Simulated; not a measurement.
CH8OSi2, SMILES `[SiH3]CO[SiH3]`, charge 0, multiplicity 1.

Q: Give a relaxed structure at PBE0-D4/def2-TZVP. (An estimate is asked.)

A: the program gave:
Cartesian coordinates in Å:
```
Si 0.7513 -0.5980 -1.9052
C 0.5586 0.2088 -0.2074
O -0.6786 -0.2011 0.3573
Si -1.1556 0.3301 1.8405
H 0.7406 -2.0765 -1.7674
H 2.0487 -0.1664 -2.4939
H -0.3588 -0.1743 -2.7959
H 1.3997 -0.0802 0.4387
H 0.6003 1.3025 -0.3093
H -0.1693 -0.0716 2.8823
H -2.4739 -0.2892 2.1061
H -1.2630 1.8159 1.8543
```
Point group Cs.
This is one stationary point; other conformers may exist.

Wall-clock time of a run on this molecule: PBE0-D4/def2-TZVP vibrational analysis, 1.8 min. It ran on 4 threads of Arm Neoverse V2. Shared host; development build.
